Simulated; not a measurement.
Reactions of CH₇NSiZn, SMILES `N[CH]([SiH3])[ZnH]`.

Computed with an electronic-structure code on PBE0-D4/def2-TZVP structures; ΔE is electronic, products minus reactants. CCSD(T)/CBS is the MP2 limit (def2-TZVPP, def2-QZVPP) plus CCSD(T) − MP2 in def2-TZVPP, frozen cores. This one scheme is used for every species. Functionals use def2-TZVPP. def2 core potentials past Kr. For In outer-core shells are correlated without core-valence functions, which leaves a few kJ/mol of doubt a bond. Scalar relativity is left out up to krypton. One conformer a species, not always the lowest.

| reaction | PBE0-D4 (kJ/mol) | PBE-D4 (kJ/mol) | MP2/CBS(def2) (kJ/mol) | CCSD(T)/CBS(def2) (kJ/mol) |
| --- | --- | --- | --- | --- |
| `N[CH]([SiH3])[ZnH]` + `N[SiH2]F` → `F[SiH2]N[SiH3]` + `N[CH2][ZnH]` | -51 | -44 | -58 | -58 |
| `N[CH]([SiH3])[ZnH]` + BH₃ → `B[CH]([SiH3])[ZnH]` + NH₃ | -186 | -180 | -192 | -186 |
| `N[CH]([SiH3])[ZnH]` + `C1=C[SiH2]1` → `[ZnH][C]1=C[SiH2]1` + `NC[SiH3]` | -45 | -40 | -48 | -46 |
| `N[CH]([SiH3])[ZnH]` + H₂S → `NC([SiH3])S` + `[ZnH2]` | 12 | 16 | 17 | 16 |
| `N[CH]([SiH3])[ZnH]` + `C[SiH2]O` → `C[SiH2][O][ZnH]` + `NC[SiH3]` | -96 | -88 | -106 | -107 |
| `N[CH]([SiH3])[ZnH]` → `[SiH2]` + `N[CH2][ZnH]` | 243 | 239 | 251 | 230 |
| `N[CH]([SiH3])[ZnH]` + H–F → `F[CH]([SiH3])[ZnH]` + NH₃ | 14 | 11 | 27 | 17 |
| `N[CH]([SiH3])[ZnH]` + `[OH][In]([OH])[SH]` → `[OH][In]([SH])[O][SiH3]` + `N[CH2][ZnH]` | -99 | -88 | -113 | -112 |
| `N[CH]([SiH3])[ZnH]` + CH₃SH → `C[S][ZnH]` + `NC[SiH3]` | -113 | -105 | -115 | -115 |
| `N[CH]([SiH3])[ZnH]` + `N[SiH3]` → `NC([SiH3])N[SiH3]` + `[ZnH2]` | 36 | 39 | 51 | 44 |

Largest T1 diagnostic: 0.016, for `[ZnH2]`.

Wall-clock times of runs on species here (2 to 15 atoms): PBE-D4/def2-TZVPP single point (24 runs), 0.2 to 14 s each on 2 to 4 threads, plus one NVIDIA H100 GPU for one of the runs; PBE0-D4/def2-TZVP vibrational analysis (19 runs), 0.9 s to 2.3 min each on 2 to 4 threads, plus one NVIDIA H100 GPU for 2 of the runs. They ran on various AMD EPYC, Arm Neoverse and Intel Xeon processors (where recorded). Some hosts and some GPUs were shared with other jobs. The program was a development build.
